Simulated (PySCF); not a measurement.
Calculation: PBE-D3(BJ)/def2-TZVP // PBE0-D3(BJ)/def2-SVP (PySCF). Isolated molecules, 0 K electronic values unless said otherwise. Excitations are Tamm–Dancoff values on a coarser integration grid. The basis has no diffuse functions, so Rydberg states are missing or too high.

Reference species: [Ga(CH3)3(NH3)] (neutral, multiplicity 1).

| Quantity | Result |
|---|---|
| LUMO | -0.83 eV |
| dipole moment | 4.45 D |
| S1 oscillator strength | 0.008 |
| S1 excitation (TDA) | 4.70 eV |

Changed species: [Ga(CH3)3(N(CH3)3)] (adduct with N(CH3)3; the reference has adduct with NH3).

Question: Predict the effect on the LUMO, dipole moment, S1 oscillator strength and S1 excitation (TDA).

Answer: the LUMO rises by 0.68 eV, to -0.15 eV; the dipole moment decreases by 0.46 D, to 3.99 D; the S1 oscillator strength is nearly the same; the S1 excitation (TDA) rises by 0.72 eV, to 5.42 eV.
